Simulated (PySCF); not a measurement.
Polarisability and C₆ of Rn²⁺ (radon, charge +2)

[Xe] 4f14 5d10 6s2 6p4, high-spin 3P determinant. Calculation: PySCF 2.14, in aug-cc-pwCVTZ-DK3 (11s10p8d5f1g, 125 functions); the spin-free X2C one-electron Hamiltonian (Gaussian nucleus). Coupled (time-dependent) response in atomic units; α is the mean over directions.

```csv
method,mean α (bohr³),"α xx, yy, zz",C₆ (like pair),S(−4)
BP86,15.43,"15.05, 16.20, 15.05",132.3,36.64
```

S(−4) is the Cauchy moment in α(ω) = α(0) + S(−4) ω² + …

Spin-orbit coupling is absent.

α(iu) at BP86:

```csv
u (hartree),α(iu) (bohr³)
0,15.43
0.0500,15.34
0.100,15.08
0.200,14.12
0.300,12.80
0.500,10.03
0.750,7.296
1.00,5.485
1.50,3.477
2.00,2.459
3.00,1.460
5.00,0.6982
```

A single London oscillator, α(iu) = α/(1 + u²/ω²), gives C₆ = (3/4) ω α². Matching the computed C₆ needs ω = 4 × 132.3 / (3 × 15.43²) = 0.741 hartree.

For an ion, C₆ is the dispersion term alone; charge-induced terms of lower order in 1/R come first.

The components differ because the open shell of this determinant is not spherical; for a pure term their mean is the scalar polarisability.

Spin-orbit coupling is strong in this species (close to jj coupling), so the high-spin LS determinant is a model state, not a physical level.
